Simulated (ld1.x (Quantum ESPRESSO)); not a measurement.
## What the settings do to the PAW potential of plutonium

Base potential:

ld1.x (Quantum ESPRESSO) 7.5 input, shortened:

```
&input
   title='Pu', zed=94., rel=1, dft='PBE', iswitch=3,
   config='[Rn] 5f5 6d1 7s2 7p0'
 /
 &inputp
   pseudotype=3, lpaw=.true., tm=.true., lloc=-2, rcloc=1.85,
   nlcc=.true., new_core_ps=.true., rcore=1.15,
   which_augfun='BESSEL', rmatch_augfun=0.95
 /
8
6S  1  0   2.00   0.00  2.25  2.50  0.0
7S  2  0   2.00   0.00  2.25  2.50  0.0
6P  2  1   6.00   0.00  3.00  3.40  0.0
7P  3  1   0.00   0.00  3.00  3.40  0.0
6D  3  2   1.00   0.00  2.55  2.80  0.0
6D  3  2   0.00   3.65  2.55  2.80  0.0
5F  4  3   5.00   0.00  1.05  1.40  0.0
5F  4  3   0.00   0.30  1.05  1.40  0.0
 &test
   configts(1)='5f5 6s2 6p6 6d1 7s2 7p0'
 /
```

All-electron outer shells of the reference configuration (PBE, scalar-relativistic, ld1.x):

| shell | level (eV) | outermost node (bohr) | outermost maximum (bohr) |
| --- | --- | --- | --- |
| 5p | -227.43 | 0.39 | 0.67 |
| 5d | -110.20 | 0.41 | 0.76 |
| 6s | -52.01 | 0.75 | 1.29 |
| 6p | -24.68 | 0.85 | 1.54 |
| 5f | -5.15 | 0.42 | 0.98 |
| 7s | -4.38 | 1.67 | 3.34 |
| 6d | -2.19 | 1.02 | 2.33 |
| 7p | -1.13 | 2.13 | 4.86 |

Cutoffs, loose and tight: the cutoffs (Ry, on a coarse ladder) from which the occupation-weighted sum of valence levels, in a spherical-Bessel basis at the reference potential, stays within 10 and 1 mRy of its value at 400 Ry. They do not see the model core or the augmentation charge, which bear on the density cutoff. Test errors are all-electron minus pseudo excitation energies from the reference, over the configurations 5f6 6s2 6p6 6d0 7s2 7p0; 5f6 6s2 6p6 6d0 7s1 7p0; 5f6 6s2 6p6 6d0 7s0 7p0; 5f5 6s2 6p6 6d1 7s1 7p0; 5f5 6s2 6p6 6d0 7s2 7p0; 5f6 6s1 6p6 6d0 7s2 7p0; 5f6 6s2 6p6 6d0 7s0 7p2. A dash means not determined; rows that change the core or the reference have their own tests.

Cutoffs are not given where the Bessel-basis levels miss the radial ones by over 6 mRy, ghosts where they miss by over 20 mRy; a channel whose overlap is not positive is not tested.

A file whose overlap is not positive is unfit for use, and its test errors describe a broken file.

| change | outcome | cutoff, loose | cutoff, tight | bound ghosts | largest test error (meV) |
| --- | --- | --- | --- | --- | --- |
| base | generated, overlap not positive | – | – | not determined (overlap not positive) | test run stopped at test 1 of 7 (negative rho) |
| local potential all-electron potential smoothed inside 2.50 bohr (lloc = -1) | generated, overlap not positive | – | – | not determined (overlap not positive) | test run stopped at test 1 of 7 (negative rho) |
| waves 6s (bound): rcut 1.62, rcutus 1.72 bohr; 7s (bound): rcut 1.62, rcutus 1.72 bohr | generated, overlap not positive | – | – | not determined (overlap not positive) | test run stopped at test 1 of 7 (negative rho) |
| waves 5f (bound): rcut 1.05, rcutus 1.24 bohr; 5f channel at 0.3 Ry: rcut 1.05, rcutus 1.24 bohr | generated, overlap not positive | – | – | not determined (overlap not positive) | test run stopped at test 1 of 7 (negative rho) |
| fully relativistic | generated | – | – | not determined | test run stopped at test 1 of 7 (negative rho) |
| waves 6d (bound): rcut 1.64, rcutus 1.74 bohr; 6d channel at 3.65 Ry: rcut 1.64, rcutus 1.74 bohr | generated, overlap not positive | – | – | not determined (overlap not positive) | test run stopped at test 1 of 7 (negative rho) |
| functional LDA (PZ) | generated, overlap not positive | – | – | not determined (overlap not positive) | test run stopped at test 1 of 9 (negative rho) |
| waves 6p (bound): rcut 2.30, rcutus 2.44 bohr; 7p (bound): rcut 2.30, rcutus 2.44 bohr | failed: new_paw_hamiltonian: negative rho | – | – | – | – |
| wave 6d channel at 3.65 Ry: rcut 2.55, rcutus 2.80 bohr becomes 6d channel at 1.38 Ry: rcut 2.55, rcutus 2.80 bohr | generated, overlap not positive | – | – | not determined (overlap not positive) | test run stopped at test 1 of 7 (negative rho) |
| core correction a·sin(br)/r model core, default radius (ld1.x builds one for every PAW set, though the input has nlcc=.false.) | generated, overlap not positive | – | – | not determined (overlap not positive) | test run stopped at test 1 of 7 (negative rho) |

What comes out with this change to the base: all radii but the core radius scaled by about 1.15 (s 2.88, p 3.92, d 3.22, f 1.62 bohr, rcut 2.60/3.46/2.94/1.20); local potential all-electron potential smoothed inside 2.12 bohr (lloc = -2); augmentation BESSEL, radius 1.10 bohr?

outcome: generated; cutoff, loose: 55 Ry; cutoff, tight: 90 Ry; bound ghosts: none; largest test error (meV): test run stopped at test 1 of 7 (negative rho).

Run times: 11 timed runs behind this (1 unconverged or failed) lasted 0.23 to 3.7 s of wall time each (median 1.9 s), on one thread (processor not recorded).
